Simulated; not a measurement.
```yaml
crystal:
  periodic: [false, false, false]
  atoms:
    - {symbol: Ru, position_ang: [-0.243210, 0.683314, -1.207175]}
    - {symbol: C, position_ang: [-1.599761, 0.339925, 0.577447]}
    - {symbol: C, position_ang: [-0.607007, -0.395767, 0.762341]}
    - {symbol: C, position_ang: [-0.980952, -1.908392, 1.173807]}
    - {symbol: C, position_ang: [0.801403, 0.193109, 0.717402]}
    - {symbol: C, position_ang: [1.885018, -0.507770, 1.088133]}
    - {symbol: C, position_ang: [0.672513, 1.608273, 0.364441]}
    - {symbol: H, position_ang: [-2.671914, -0.010451, 0.559975]}
    - {symbol: H, position_ang: [-1.057305, -2.191073, 2.112215]}
    - {symbol: H, position_ang: [-1.801905, -2.178175, 0.634188]}
    - {symbol: H, position_ang: [0.154780, -2.575908, 0.594662]}
    - {symbol: H, position_ang: [2.328073, -0.541637, 2.098821]}
    - {symbol: H, position_ang: [2.844033, -0.168749, 0.651096]}
    - {symbol: H, position_ang: [1.881691, -1.532730, 0.567757]}
    - {symbol: H, position_ang: [2.042738, 2.029003, 0.331060]}
    - {symbol: H, position_ang: [-1.758221, 1.540859, 0.920817]}
    - {symbol: H, position_ang: [0.092339, 2.122228, 0.992667]}
    - {symbol: C, position_ang: [1.380053, 0.311808, -2.069219]}
    - {symbol: O, position_ang: [2.054868, 0.371807, -2.888621]}
    - {symbol: C, position_ang: [-0.886696, 2.097452, -1.861337]}
    - {symbol: O, position_ang: [-1.330529, 3.170664, -2.402641]}
    - {symbol: C, position_ang: [-1.275428, -0.587491, -2.178003]}
    - {symbol: O, position_ang: [-1.659445, -1.493154, -2.632789]}
basis:
  gaussian: {orbitals: def2-TZVP, nuclear_model: gaussian}
magnetization: {spin_polarized: true, initial_magnetization: 2}
hamiltonian: {xc: {name: wB97M-V}}
scf: {omitted_lower_state_checks: [starts]}
relax: {f_tol: 0.001, max_steps: 3}
output: {forces: true}
```

```sh
$ dft run in.yaml --threads 4 --pin off --events-out ev --progress --plain --max-ram 6963MiB
```

Problem. Does this run fit into the memory that it is given?

Solution. No. It has 472 basis functions, and the program plans for 10 GiB where 7 GiB are given.

Time and hardware: the run behind this (23 atoms in its input) lasted 4.4 s of wall time on 4 threads of Arm Neoverse V1. The host was shared, so the time is rough. The program was a development build.
